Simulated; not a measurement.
The numbers below are computed, except where a source is named.
Pd, configuration [Kr] 4d8 4f2 (not the ground configuration). Code: a radial shooting solver on a logarithmic mesh with Libxc functionals. Model: Dirac Kohn-Sham, LDA (Slater exchange, VWN5 correlation), spin-unpolarised, spherical densities, point nucleus; open shells are shared between the two j in proportion to 2j + 1.

Normalised radial functions P(r) = r R(r) (large component), r in bohr:

r	4p1/2	4f7/2
0.002492	0.0058	0.0000
0.003459	0.0094	0.0000
0.004802	0.0156	0.0000
0.006666	0.0260	0.0000
0.009329	0.0439	0.0000
0.01295	0.0727	0.0000
0.01798	0.1177	0.0000
0.02496	0.1833	0.0000
0.03464	0.2683	0.0000
0.04848	0.3579	0.0000
0.06729	0.4028	0.0000
0.09342	0.3317	0.0001
0.1297	0.0810	0.0002
0.18	-0.3076	0.0005
0.2499	-0.6001	0.0012
0.3497	-0.4587	0.0025
0.4855	0.1824	0.0046
0.6739	0.8993	0.0077
0.9355	1.1279	0.0123
1.299	0.8032	0.0197
1.803	0.3514	0.0337
2.523	0.0862	0.0615
3.502	0.0109	0.1094
4.861	0.0005	0.1861
6.749	0.0000	0.2804
9.368	0.0000	0.3304
13	0.0000	0.2691
18.2	0.0000	0.1268
25.26	0.0000	0.0303
35.07	0.0000	0.0033

4p1/2: eigenvalue -73.511 eV, 2 radial nodes at r = 0.140, 0.449 bohr, <r> = 1.01 bohr, 90 % of the charge inside 1.50 bohr. 4f7/2: eigenvalue -0.631 eV, 0 radial nodes, <r> = 10.7 bohr, 90 % of the charge inside 15.8 bohr.

The run behind this needed 0.15 s on one thread (processor not recorded).
